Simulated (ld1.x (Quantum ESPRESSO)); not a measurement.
# Cutoff test, C, PAW

* Element: carbon (C)
* Generator: ld1.x (Quantum ESPRESSO) 7.5
* Type: PAW
* Functional: Wu–Cohen
* Relativity: scalar-relativistic
* Frozen core: [He]
* Valence charge: 4
* Reference configuration: 2s2 2p2
* Partial waves: 2s (bound): rcut 0.70, rcutus 0.95 bohr; 2s channel at -0.81 Ry: rcut 0.70, rcutus 0.95 bohr; 2p (bound): rcut 1.90, rcutus 2.10 bohr; 2p channel at 0.05 Ry: rcut 1.90, rcutus 2.10 bohr
* Local potential: all-electron potential smoothed inside 1.10 bohr (lloc = -1)
* Core correction: a·sin(br)/r model core, default radius (core density twice the valence density)
* Augmentation charge: PSQ, inside the norm-conserving radii

The pseudo-atom Hamiltonian at the reference potential is diagonalised in spherical Bessel functions j_l(qr) that vanish at 20 bohr, with q² up to the cutoff. All-electron valence levels (Ry): 2s -1.0045, 2p -0.3853.

Problem. How do the lowest levels (Ry) of each channel move with the cutoff, and are there ghosts?

Solution.

```json
{"cutoff (Ry)": "8", "s #1": "-0.9557", "p #1": "-0.3152", "p #2": "0.0351", "d #1": "0.0730", "d #2": "0.1726", "f #1": "0.1172", "f #2": "0.2526", "Σ f·Δε (mRy)": "237.5"}
{"cutoff (Ry)": "10", "s #1": "-0.9579", "p #1": "-0.3552", "p #2": "0.0338", "d #1": "0.0730", "d #2": "0.1726", "f #1": "0.1172", "f #2": "0.2526", "Σ f·Δε (mRy)": "153.3"}
{"cutoff (Ry)": "12", "s #1": "-0.9628", "p #1": "-0.3752", "p #2": "0.0333", "d #1": "0.0730", "d #2": "0.1726", "f #1": "0.1172", "f #2": "0.2526", "Σ f·Δε (mRy)": "103.5"}
{"cutoff (Ry)": "18", "s #1": "-0.9808", "p #1": "-0.3850", "p #2": "0.0329", "d #1": "0.0730", "d #2": "0.1726", "f #1": "0.1172", "f #2": "0.2526", "Σ f·Δε (mRy)": "47.7"}
{"cutoff (Ry)": "21", "s #1": "-0.9876", "p #1": "-0.3851", "p #2": "0.0329", "d #1": "0.0730", "d #2": "0.1726", "f #1": "0.1172", "f #2": "0.2526", "Σ f·Δε (mRy)": "34.1"}
{"cutoff (Ry)": "25", "s #1": "-0.9931", "p #1": "-0.3851", "p #2": "0.0329", "d #1": "0.0730", "d #2": "0.1726", "f #1": "0.1172", "f #2": "0.2526", "Σ f·Δε (mRy)": "23.0"}
{"cutoff (Ry)": "30", "s #1": "-0.9990", "p #1": "-0.3852", "p #2": "0.0329", "d #1": "0.0730", "d #2": "0.1726", "f #1": "0.1172", "f #2": "0.2526", "Σ f·Δε (mRy)": "11.1"}
{"cutoff (Ry)": "35", "s #1": "-1.0023", "p #1": "-0.3852", "p #2": "0.0329", "d #1": "0.0730", "d #2": "0.1726", "f #1": "0.1172", "f #2": "0.2526", "Σ f·Δε (mRy)": "4.5"}
{"cutoff (Ry)": "45", "s #1": "-1.0041", "p #1": "-0.3853", "p #2": "0.0329", "d #1": "0.0730", "d #2": "0.1726", "f #1": "0.1172", "f #2": "0.2526", "Σ f·Δε (mRy)": "0.7"}
{"cutoff (Ry)": "50", "s #1": "-1.0043", "p #1": "-0.3853", "p #2": "0.0329", "d #1": "0.0730", "d #2": "0.1726", "f #1": "0.1172", "f #2": "0.2526", "Σ f·Δε (mRy)": "0.4"}
{"cutoff (Ry)": "55", "s #1": "-1.0043", "p #1": "-0.3853", "p #2": "0.0329", "d #1": "0.0730", "d #2": "0.1726", "f #1": "0.1172", "f #2": "0.2526", "Σ f·Δε (mRy)": "0.4"}
{"cutoff (Ry)": "400", "s #1": "-1.0045", "p #1": "-0.3853", "p #2": "0.0329", "d #1": "0.0730", "d #2": "0.1726", "f #1": "0.1172", "f #2": "0.2526", "Σ f·Δε (mRy)": "0.0"}
```

Result: no extra level below or beside the all-electron valence levels (s, p, d, f tested); 10 mRy is reached at 35 Ry and 1 mRy at 45 Ry.

The run behind this took 1.7 s of wall time on one thread (processor not recorded).
